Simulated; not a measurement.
Values are calculated unless marked as measured or tabulated.
Species: Al4+. Configuration: [He] 2s2 2p5.

Code: a radial shooting solver on a logarithmic mesh with Libxc functionals. Model: scalar-relativistic Kohn-Sham, PBEsol, spin-unpolarised, spherical densities, finite nucleus; Fermi nuclear charge, rms radius 3.061 fm.

Energy parts (Ry):
part                       energy
total                  -471.60164
kinetic                 472.55502
electron-nucleus      -1083.24867
Hartree                 171.28057
exchange-correlation    -32.18856

Orbitals (lengths in bohr, moments of r in powers of bohr; <r^-3> diverges for s and p1/2):
| orbital | occ. | eigenvalue (Ry) | <r^-3> | <r^2> | <r> | <r^4> |
|---|---|---|---|---|---|---|
| 1s | 2 | -116.6563 | - | 0.01948 | 0.1203 | 0.0009839 |
| 2s | 2 | -12.92905 | - | 0.4345 | 0.6043 | 0.3422 |
| 2p | 5 | -10.17741 | 39.51 | 0.4007 | 0.5661 | 0.3445 |

The highest occupied level is 2p at -138.47 eV. For comparison, the ionisation energy in NIST's Atomic Spectra Database is 153.83 eV (semi-empirical). In exact Kohn-Sham theory the highest level is minus the ionisation energy, but local and semilocal functionals leave it too shallow, through self-interaction and a potential that decays too fast; potentials with the right tail come closer.

Beside tabulated values, note that spin-unpolarised runs miss the spin-polarisation part of the exchange energy of open shells.

Cost: the run behind this took 0.04 s on one thread (processor not recorded).
